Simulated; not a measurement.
Energy difference R1 → P1 + P2, each structure at its B3LYP-D3(BJ)/def2-SVP stationary point, reached from a drawn start (curvature not checked).
R1: C15H16O2 (SMILES CC(C)(c1ccc(O)cc1)c1ccc(O)cc1), charge 0, multiplicity 1.
P1: C15H15O2 (SMILES CC(C)(c1ccc([O])cc1)c1ccc(O)cc1), charge 0, multiplicity 2.
P2: H atom, charge 0, multiplicity 2.

| level | reaction energy (eV) | cost |
|---|---|---|
| HF/cc-pVDZ | 2.334 | - |
| HF/cc-pVTZ | 2.403 | - |
| PBE/def2-TZVPP | 3.792 | ×1 |
| r2SCAN/def2-TZVPP | 3.815 | ×2 |
| B3LYP/def2-TZVPP | 3.850 | ×2 |
| PBE0/def2-TZVPP | 3.878 | ×2 |
| wB97X-V/def2-TZVPP | 3.938 | ×4 |
| wB97M-V/def2-TZVPP | 4.023 | ×5 |
| MP2/cc-pVDZ | 5.766 | ×1 |
| MP2/cc-pVTZ | 6.148 | ×6 |
| SCS-MP2/cc-pVDZ | 5.618 | - |
| SCS-MP2/cc-pVTZ | 6.014 | - |

P less R. No zero-point or thermal terms; singlets are restricted closed shells; open shells are unrestricted. One arrangement of each flexible species, with no search for the lowest.

Correlated levels freeze the cores.

Doubts at one or more of the structures used: a spin-contaminated determinant (HF/cc-pVDZ, HF/cc-pVTZ, MP2/cc-pVDZ, MP2/cc-pVTZ, SCS-MP2/cc-pVDZ, SCS-MP2/cc-pVTZ).

Programs: an electronic-structure code with Gaussian orbitals. All values are computed, each at the level named.

Costs are rough ratios of core time to PBE/def2-TZVPP (about 3 min over the structures, on one shared machine); a dash marks a level with no comparable run of its own.
